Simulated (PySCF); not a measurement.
Predicted microwave data (PBE0-D3(BJ)/def2-SVP geometry optimisation, gas phase in PySCF 2.14.0) for one isomer of C4H6O2S:

| Property | Result |
| --- | --- |
| Rotational constants | A = 5942, B = 1058, C = 988.5 MHz |
| Dipole components | \|μa\| = 4.32 D, \|μb\| = 1.25 D, \|μc\| = 0.38 D |
| Inertial defect | -51.59 u·Å² |
| κ | -0.97 |

**Question.** Which structure is it? (One computed conformer of each.)
A. `[O:1]=[S:2]1(=[O:3])[CH2:4][CH:5]=[CH:6][CH2:7]1` with O1–S2–C4–C5 -91°, S2–C4–C5–C6 -15°, C5–C6–C7–S2 15°, O1–S2–C7–C6 91°
B. `[O:1]=[S:2]1(=[O:3])[CH:4]=[CH:5][CH2:6][CH2:7]1` with O1–S2–C4–C5 -99°, C4–C5–C6–C7 -15°, C5–C6–C7–S2 22°, O1–S2–C7–C6 91° (2,3-dihydrothiophene 1,1-dioxide)
C. `[CH2:1]=[C:2]=[CH:3][CH2:4][SH:5](=[O:6])=[O:7]` with C2–C3–C4–S5 -113°, C3–C4–S5–O6 -50°
D. `[CH3:1][S:2](=[O:3])(=[O:4])[C:5]1=[CH:6][CH2:7]1` with C1–S2–C5–C6 -144°

**Answer.** C. It is C=C=CC[SH](=O)=O, a near-prolate asymmetric top, point group C1. The candidates at the same level (rigid rotor, commonest isotopes):

```json
{"SMILES": "CS(=O)(=O)C1=CC1", "A (MHz)": "3828", "B (MHz)": "1750", "C (MHz)": "1645", "μa (D)": "2.38", "μb (D)": "2.12", "μc (D)": "2.54", "Δ (u·Å²)": "-113.52", "point group": "C1", "rotor": "near-prolate asymmetric top"}
{"SMILES": "O=S1(=O)CC=CC1", "A (MHz)": "3986", "B (MHz)": "2130", "C (MHz)": "1984", "μa (D)": "4.53", "μb (D)": "0.00", "μc (D)": "1.01", "Δ (u·Å²)": "-109.34", "point group": "Cs", "rotor": "asymmetric top"}
{"SMILES": "O=S1(=O)C=CCC1", "A (MHz)": "4023", "B (MHz)": "2099", "C (MHz)": "1964", "μa (D)": "5.25", "μb (D)": "0.24", "μc (D)": "0.65", "Δ (u·Å²)": "-109.01", "point group": "C1", "rotor": "asymmetric top"}
{"SMILES": "C=C=CC[SH](=O)=O", "A (MHz)": "5942", "B (MHz)": "1058", "C (MHz)": "988.5", "μa (D)": "4.32", "μb (D)": "1.25", "μc (D)": "0.38", "Δ (u·Å²)": "-51.59", "point group": "C1", "rotor": "near-prolate asymmetric top"}
```

`CS(=O)(=O)C1=CC1` has C 66 % too high; `O=S1(=O)CC=CC1` has B 101 % too high; `O=S1(=O)C=CCC1` has C 99 % too high. No structure here is proved a minimum.

Cost: 4 timed runs behind this (PBE0-D3(BJ)/def2-SVP geometry optimisation; inputs of 13 atoms) needed 62 s to 1.7 min of wall time each, on one thread of Arm Neoverse V1 (where recorded). Some hosts were shared, so the times are rough.
